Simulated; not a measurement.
Species: BiF2, charge 1, singlet. BiF2+ (SMILES [F][Bi+][F]).
B3LYP-D3(BJ)/def2-TZVP minimum from the program:
```xyz
3

Bi     0.2024     0.0919     0.0717
F     -1.0953     0.6639    -1.2684
F     -0.7714    -1.5116     0.6075
```
Charge +1, spin multiplicity 1.

Total energies in def2-SVP, 18 correlated electrons, 11 frozen orbitals. UHF or UKS for unpaired electrons; spin-orbit terms are left out. Cores are frozen in correlated methods (noble-gas shells, and filled d and f shells in the p block). Past Kr the def2 sets carry scalar-relativistic core potentials. Spin-orbit terms, left out, reach several kcal/mol for Br and I, and more for heavier atoms. The T1 diagnostic of BiF2+ ([F][Bi+][F], singlet) reaches 0.025 in the sets run. The spin of BiF2+ ([F][Bi+][F], singlet) was assumed, and the state is the lowest solution found for it.

```
method    program  energy (Eh)  minus CCSDT(Q) (mEh)
--------  -------  -----------  --------------------
HF        unnamed   -411.98061                471.91
MP2       unnamed   -412.43731                 15.21
CCSD      unnamed   -412.43874                 13.78
CCSD(T)   unnamed   -412.44991                  2.61
CCSDT(Q)  unnamed   -412.45252                  0.00
```

Rough core times of the program's runs on a shared machine: CCSD(T) under 20 s, CCSDT(Q) 80 s.
